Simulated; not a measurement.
Reactions of F$_{2}$H$_{4}$O$_{2}$Si$_{2}$ (`O[Si](O)(F)[SiH2]F`).

Isolated molecules relaxed with PBE0-D4/def2-TZVP; ΔE leaves out vibrations. CCSD(T)/CBS adds triple-zeta CCSD(T) − MP2 to the extrapolated MP2 energy (def2 sets, frozen cores). This one scheme is used for every species. Functionals use def2-TZVPP. Each species was taken in one conformer, which may not be the lowest.

```csv
reaction,HF/CBS(def2) (kcal/mol),ωB97X-V (kcal/mol),MP2/CBS(def2) (kcal/mol),B2PLYP (kcal/mol),CCSD(T)/CBS(def2) (kcal/mol)
`O[Si](O)(F)[SiH2]F` + CH₃NH₂ → `C[SiH2]F` + `N[Si](O)(O)F`,-46.6,-42.9,-47.7,-44.6,-45.2
`O[Si](O)(F)[SiH2]F` + `N[SiH3]` → `F[SiH2]N[SiH3]` + `O[SiH](O)F`,-28.2,-23.6,-27.2,-25.2,-25.4
`O[Si](O)(F)[SiH2]F` + `BN[SiH3]` → `BN([SiH3])[SiH2]F` + `O[SiH](O)F`,-22.1,-18.1,-22.3,-19.1,-20.2
`O[Si](O)(F)[SiH2]F` + `B[SiH2]N` → `B[SiH2]N[SiH2]F` + `O[SiH](O)F`,-22.0,-22.8,-26.2,-23.2,-24.0
`O[Si](O)(F)[SiH2]F` + `C[SiH2]N` → `C[SiH2]N[SiH2]F` + `O[SiH](O)F`,-28.6,-24.3,-27.8,-25.8,-26.0
`O[Si](O)(F)[SiH2]F` + `C[O][AlH][CH2]F` → `CO[SiH2][Si](O)(O)F` + `F[CH2][AlH][F]`,-1.9,-2.2,-3.0,-2.0,-2.7
`O[Si](O)(F)[SiH2]F` + `CC(=O)O` → `CC(=O)O[SiH2]F` + `O[SiH](O)F`,-32.9,-27.2,-31.0,-29.0,-29.2
`O[Si](O)(F)[SiH2]F` + `OC(O)F` → `OC(F)O[SiH2]F` + `O[SiH](O)F`,-36.9,-30.7,-33.9,-32.7,-32.0
`O[Si](O)(F)[SiH2]F` + `BS[SiH3]` → `F[SiH2]S[SiH3]` + `B[Si](O)(O)F`,4.8,7.3,6.6,8.1,7.1
```

Largest T1 diagnostic: 0.015, for `CC(=O)O`.

Wall-clock times of runs on species here: PBE0-D4/def2-TZVP vibrational analysis (18 runs), 15 s to 8.5 min each. They ran on 2 to 4 threads of various AMD EPYC, Arm Neoverse and Intel Xeon processors (where recorded), plus one NVIDIA H100 GPU for one of the runs. Some shared hosts and GPUs; development build.
